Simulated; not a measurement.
## Energy profile

The step: CH₄F₂OSi ([CH3][O][SiH]([F])[F]) + H₂ → SiH₂F₂ ([F][SiH2][F]) + CH₄O ([CH3][OH]); bonds formed: Si1–H8, O2–H7; bonds broken: Si1–O2, H7–H8 (atoms numbered as in the saddle structure below).

Si1  (0.263, 0.293, 1.262)
O2  (0.418, -0.038, -0.485)
C3  (-0.565, -0.082, -1.523)
F4  (-0.916, 1.374, 0.996)
F5  (-0.587, -0.793, 2.064)
H6  (1.183, 1.161, 2.020)
H7  (1.113, -0.794, -0.046)
H8  (1.506, -0.869, 1.036)
H9  (-0.054, -0.002, -2.482)
H10  (-1.128, -1.015, -1.466)
H11  (-1.234, 0.764, -1.376)
(Å)

Electronic energies by CCSD(T) at an estimated basis limit (MP2 extrapolated from triple and quadruple zeta, plus CCSD(T) − MP2 in triple zeta), on PBE0-D4/def2-TZVP structures; CH$_{6}$F$_{2}$OSi, singlet; no counterpoise correction. Basis: def2-TZVPP and def2-QZVPP; cores frozen in the correlated methods. Extrapolation: Hartree–Fock as exp(−7.88 √X), correlation as X^−2.97.

Problem. Give the profile in kJ/mol, counted from the separated reactants. (An estimate is asked for; the value comes from the calculation.)

Solution. The calculation gives:
| point | kJ/mol |
| --- | --- |
| separated: CH$_{4}$F$_{2}$OSi (linked as [CH3][O][SiH]([F])[F]; Si1, O2, C3, F4, F5, H6, H9, H10, H11; singlet) + H$_{2}$ (H7, H8; singlet) | 0.0 |
| start structure | -2.9 |
| saddle | 220.5 |
| end structure | 89.7 |
| separated: SiH$_{2}$F$_{2}$ (linked as [F][SiH2][F]; Si1, F4, F5, H6, H8; singlet) + CH$_{4}$O (linked as [CH3][OH]; O2, C3, H7, H9, H10, H11; singlet) | 107.1 |

T1 diagnostic: at most 0.012.

For scale, one of the runs: CCSD(T)/def2-TZVPP, 250 basis functions, launched by `dft run in.yaml --threads 8 --pin off --events-out ev --progress --plain --max-ram 19148MiB`. Hardware: 8 CPU threads of an Arm Neoverse V1, shared host. Wall time 110 s; peak host memory 5.7 GiB.
